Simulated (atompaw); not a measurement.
# Cutoff test, La (Z = 57), PAW (atompaw)

- Element: La (Z = 57)
- Generator: atompaw 4.2.0.5
- Type: PAW
- Functional: PBE
- Relativity: scalar-relativistic
- Frozen core: [Kr] 4d10
- Valence charge: 11
- Reference configuration: 4f0 5s2 5p6 5d0 6s0 6p0 (charge +3)
- Partial waves: 5s (bound): rc 2.00 bohr; 6s (bound, empty): rc 2.45 bohr; 5p (bound): rc 3.00 bohr; 6p (bound, empty): rc 3.00 bohr; 5d (bound, empty): rc 3.00 bohr; 5d channel at 2 Ry: rc 3.00 bohr; 4f (bound, empty): rc 0.90 bohr; 4f channel at -1.35 Ry: rc 0.90 bohr
- Local potential: troulliermartins scheme with l = 4 at 0 Ry, radius 2.70 bohr
- Core correction: smooth core density matched at 2.95 bohr
- Augmentation charge: gaussian compensation charge, radius 2.50 bohr; PAW radius 3.00 bohr; waves and projectors: custom rrkj vanderbiltortho

The pseudo-atom Hamiltonian at the reference potential is diagonalised in spherical Bessel functions j_l(qr) that vanish at 20 bohr, with q² up to the cutoff. All-electron valence levels (Ry): 5s -4.5323, 6s -1.4933, 5p -3.2886, 6p -1.1658, 5d -1.7165, 4f -2.0071.

Task: How do the lowest levels (Ry) of each channel move with the cutoff, and are there ghosts?

Result:

```json
{"cutoff (Ry)": "8", "s #1": "-4.5257", "s #2": "-1.4846", "s #3": "-0.7071", "p #1": "-3.2856", "p #2": "-1.1655", "p #3": "-0.5935", "d #1": "-1.6998", "f #1": "-0.7561", "Σ f·Δε (mRy)": "31.0"}
{"cutoff (Ry)": "10", "s #1": "-4.5300", "s #2": "-1.4893", "s #3": "-0.7089", "p #1": "-3.2882", "p #2": "-1.1656", "p #3": "-0.5935", "d #1": "-1.7146", "f #1": "-0.7730", "Σ f·Δε (mRy)": "6.9"}
{"cutoff (Ry)": "12", "s #1": "-4.5315", "s #2": "-1.4916", "s #3": "-0.7099", "p #1": "-3.2882", "p #2": "-1.1657", "p #3": "-0.5935", "d #1": "-1.7162", "f #1": "-0.7910", "Σ f·Δε (mRy)": "3.7"}
{"cutoff (Ry)": "18", "s #1": "-4.5322", "s #2": "-1.4932", "s #3": "-0.7105", "p #1": "-3.2886", "p #2": "-1.1658", "p #3": "-0.5935", "d #1": "-1.7164", "f #1": "-0.8411", "Σ f·Δε (mRy)": "0.4"}
{"cutoff (Ry)": "21", "s #1": "-4.5322", "s #2": "-1.4932", "s #3": "-0.7105", "p #1": "-3.2886", "p #2": "-1.1658", "p #3": "-0.5936", "d #1": "-1.7165", "f #1": "-0.8533", "Σ f·Δε (mRy)": "0.4"}
{"cutoff (Ry)": "25", "s #1": "-4.5322", "s #2": "-1.4932", "s #3": "-0.7105", "p #1": "-3.2886", "p #2": "-1.1658", "p #3": "-0.5936", "d #1": "-1.7165", "f #1": "-0.8611", "Σ f·Δε (mRy)": "0.3"}
{"cutoff (Ry)": "400", "s #1": "-4.5323", "s #2": "-1.4933", "s #3": "-0.7106", "p #1": "-3.2886", "p #2": "-1.1658", "p #3": "-0.5936", "d #1": "-1.7165", "f #1": "-2.0071", "Σ f·Δε (mRy)": "0.0"}
```

Result: no extra level below or beside the all-electron valence levels (s, p, d, f tested); 10 mRy is reached at 10 Ry and 1 mRy at 18 Ry.

The cutoffs count occupied waves only; the empty 4f level needs 160 Ry at the loose tolerance.

Cost: the atompaw run behind this took 9.3 s on one thread (processor not recorded).
